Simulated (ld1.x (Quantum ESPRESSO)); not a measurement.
**Pseudopotential generation for Th (Z = 90): RRKJ, PBE, scalar-relativistic.**

ld1.x (Quantum ESPRESSO) 7.5 input, shortened:

```
&input
   title='Th', zed=90., rel=1, dft='PBE', iswitch=3,
   config='[Rn] 5f0 6d2 7s1.5 7p0.5'
 /
 &inputp
   pseudotype=2, tm=.false., rho0=0.005, lloc=2,
   nlcc=.false.
 /
4
6S  1  0   2.00   0.00  1.65  1.65  0.0
6P  2  1   6.00   0.00  2.15  2.15  0.0
5F  4  3   0.00   0.00  1.55  1.55  0.0
6D  3  2   2.00   0.00  3.15  3.15  0.0
 &test
   configts(1)='5f0 6s2 6p6 6d2 7s1.5 7p0.5'
 /
```

Occupied shells without a wave of their own: 7p, 7s. They enter only through the test configuration that unscreens the potential.

All-electron outer shells of the reference configuration (PBE, scalar-relativistic, ld1.x):

| shell | level (eV) | outermost node (bohr) | outermost maximum (bohr) |
| --- | --- | --- | --- |
| 5p | -191.25 | 0.42 | 0.73 |
| 5d | -91.58 | 0.44 | 0.83 |
| 6s | -46.57 | 0.81 | 1.42 |
| 6p | -24.00 | 0.93 | 1.67 |
| 7s | -4.83 | 1.82 | 3.49 |
| 5f | -4.47 | 0.46 | 1.15 |
| 6d | -3.62 | 1.12 | 2.40 |
| 7p | -1.57 | 2.27 | 4.83 |

(1) Does this generation succeed?

Results:

(1) No. ld1.x (Quantum ESPRESSO) 7.5 stopped with "compute_phi: phi has nodes before r_c": the RRKJ expansion in Bessel functions gave a pseudo-wave with a node inside its radius. Before that it printed "This function has    1 nodes for 0 < r <    2.171".

The run behind this lasted 0.16 s of wall time on one thread (processor not recorded).
